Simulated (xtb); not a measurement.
xtb input (GFN-FF):

```bash
xtb mol.xyz --gfnff --opt tight --chrg 1 --uhf 0
```
mol.xyz:
```
2

Hg    -0.00000000    -0.00000000    -0.73352435
Br     0.00000000     0.00000000     1.67662709
```

Output:

```
-----------------------------------------------------------
     |                   =====================                   |
     |                           x T B                           |
     |                   =====================                   |
     |                         S. Grimme                         |
     |          Mulliken Center for Theoretical Chemistry        |
     |                    University of Bonn                     |
      -----------------------------------------------------------

   xtb is free software: you can redistribute it and/or modify it under
   the terms of the GNU Lesser General Public License as published by
   the Free Software Foundation, either version 3 of the License, or
   (at your option) any later version.

   xtb is distributed in the hope that it will be useful,
   but WITHOUT ANY WARRANTY; without even the implied warranty of
   MERCHANTABILITY or FITNESS FOR A PARTICULAR PURPOSE.  See the
   GNU Lesser General Public License for more details.

   Cite this work as:
   * C. Bannwarth, E. Caldeweyher, S. Ehlert, A. Hansen, P. Pracht,
     J. Seibert, S. Spicher, S. Grimme, WIREs Comput. Mol. Sci., 2020, 11,
     e01493. DOI: 10.1002/wcms.1493

   for GFN2-xTB:
   * C. Bannwarth, S. Ehlert and S. Grimme., J. Chem. Theory Comput., 2019,
     15, 1652-1671. DOI: 10.1021/acs.jctc.8b01176
   for GFN1-xTB:
   * S. Grimme, C. Bannwarth, P. Shushkov, J. Chem. Theory Comput., 2017,
     13, 1989-2009. DOI: 10.1021/acs.jctc.7b00118
   for GFN0-xTB:
   * P. Pracht, E. Caldeweyher, S. Ehlert, S. Grimme, ChemRxiv, 2019, preprint.
     DOI: 10.26434/chemrxiv.8326202.v1
   for GFN-FF:
   * S. Spicher and S. Grimme, Angew. Chem. Int. Ed., 2020, 59, 15665-15673.
     DOI: 10.1002/anie.202004239

   for ALPB and GBSA implicit solvation:
   * S. Ehlert, M. Stahn, S. Spicher, S. Grimme, J. Chem. Theory Comput.,
     2021, 17, 4250-4261. DOI: 10.1021/acs.jctc.1c00471

   for ddCOSMO and CPCM-X implicit solvation:
   * M. Stahn, S. Ehlert, S. Grimme, J. Phys. Chem. A,
     2023, XX, XXXX-XXXX. DOI: 10.1021/acs.jpca.3c04382

   for DFT-D4:
   * E. Caldeweyher, C. Bannwarth and S. Grimme, J. Chem. Phys., 2017,
     147, 034112. DOI: 10.1063/1.4993215
   * E. Caldeweyher, S. Ehlert, A. Hansen, H. Neugebauer, S. Spicher,
     C. Bannwarth and S. Grimme, J. Chem. Phys., 2019, 150, 154122.
     DOI: 10.1063/1.5090222
   * E. Caldeweyher, J.-M. Mewes, S. Ehlert and S. Grimme, Phys. Chem. Chem. Phys.
     2020, 22, 8499-8512. DOI: 10.1039/D0CP00502A

   for sTDA-xTB:
   * S. Grimme and C. Bannwarth, J. Chem. Phys., 2016, 145, 054103.
     DOI: 10.1063/1.4959605

   in the mass-spec context:
   * V. Asgeirsson, C. Bauer and S. Grimme, Chem. Sci., 2017, 8, 4879.
[...]

........................................................................
.............................. CYCLE    5 ..............................
........................................................................
     iter. time                 ...        0 min,  0.000 sec
 * total energy  :     1.3682410 Eh     change       -0.4782910E-05 Eh
   gradient norm :     0.0000184 Eh/α   predicted    -0.3280428E-05 ( -31.41%)
   displ. norm   :     0.0002750 α      lambda       -0.4554132E-08
   maximum displ.:     0.0002750 α      in ANC's #1, #1, #1, ...

........................................................................
.............................. CYCLE    6 ..............................
........................................................................
     iter. time                 ...        0 min,  0.000 sec
 * total energy  :     1.3682410 Eh     change       -0.2566746E-08 Eh
   gradient norm :     0.0000003 Eh/α   predicted    -0.1686994E-08 ( -34.27%)
   displ. norm   :     0.0000040 α      lambda       -0.1605404E-08
   maximum displ.:     0.0000040 α      in ANC's #1, #1, #1, ...

   *** GEOMETRY OPTIMIZATION CONVERGED AFTER 6 ITERATIONS ***

------------------------------------------------------------------------
 total energy gain   :        -0.0033523 Eh       -2.1036 kcal/mol
 total RMSD          :         0.1992058 a0        0.1054 Å
 total power (kW/mol):        -1.4669264 (step)-2494.2368 (real)
------------------------------------------------------------------------

 ANCopt (total)                0 d,  0 h,  0 min,  0.004 sec
 optimizer setup                ...        0 min,  0.000 sec (  4.156%)
 model hessian                  ...        0 min,  0.000 sec (  1.146%)
 ANC generation                 ...        0 min,  0.000 sec (  9.904%)
 coordinate transformation      ...        0 min,  0.000 sec (  1.466%)
 single point calculation       ...        0 min,  0.000 sec (  6.875%)
 optimization log               ...        0 min,  0.000 sec (  5.644%)
 hessian update                 ...        0 min,  0.000 sec (  0.904%)
 rational function              ...        0 min,  0.000 sec (  6.049%)

================
 final structure:
================
2
 xtb: 6.7.1 (edcfbbe)
Hg           0.00000000000000        0.00000000000000       -0.83893952507781
Br           0.00000000000000       -0.00000000000000        1.78204226507781
Note: The following floating-point exceptions are signalling: IEEE_UNDERFLOW_FLAG IEEE_DENORMAL
normal termination of xtb

 Bond Distances (Angstroems)
 ---------------------------
Hg1-Br2=2.6210       Br2-Hg1=2.6210
 Hg Br Rav=2.6210 sigma=0.0000  Rmin=2.6210  Rmax=2.6210     1

 selected bond angles (degree)
 --------------------

 selected dihedral angles (degree)
 ---------------------------------

           -------------------------------------------------
          |                Final Singlepoint                |
           -------------------------------------------------
         :::::::::::::::::::::::::::::::::::::::::::::::::::::
         ::                     SUMMARY                     ::
         :::::::::::::::::::::::::::::::::::::::::::::::::::::
         :: total energy               1.368240962896 Eh    ::
         :: gradient norm              0.000000261690 Eh/a0 ::
         ::.................................................::
         :: bond energy               -0.022237073360 Eh    ::
         :: angle energy               0.000000000000 Eh    ::
         :: torsion energy             0.000000000000 Eh    ::
         :: repulsion energy           0.001177727603 Eh    ::
         :: electrostat energy         1.389892643347 Eh    ::
         :: dispersion energy         -0.000592334694 Eh    ::
         :: HB energy                  0.000000000000 Eh    ::
         :: XB energy                  0.000000000000 Eh    ::
         :: bonded atm energy          0.000000000000 Eh    ::
         :: external energy            0.000000000000 Eh    ::
         :: add. restraining           0.000000000000 Eh    ::
         :: total charge               1.000000000000 e     ::
         :::::::::::::::::::::::::::::::::::::::::::::::::::::

           -------------------------------------------------
          |                Property Printout                |
           -------------------------------------------------

molecular dipole:
                 x           y           z       tot (Debye)
 q only:        0.000      -0.000       1.166       2.963
           -------------------------------------------------
          |                Geometry Summary                 |
           -------------------------------------------------

      molecular mass/u    :      280.5026948
   center of mass at/Å    :        0.0000000      -0.0000000      -0.0923311
  moments of inertia/u·Å² :       -0.3444236E-47   0.3925420E+03   0.3925420E+03
rotational constants/cm⁻¹ :       -0.4894448E+49   0.4294479E-01   0.4294479E-01

optimized geometry written to: xtbopt.xyz

           -------------------------------------------------
          | TOTAL ENERGY                1.368240962896 Eh   |
          | GRADIENT NORM               0.000000261690 Eh/α |
           -------------------------------------------------
########################################################################
[WARNING] Runtime exception occurred
-1- gfnff_setup: Could not read topology file.
########################################################################

------------------------------------------------------------------------
------------------------------------------------------------------------
 total:
 SCF:
 ANC optimizer:
```
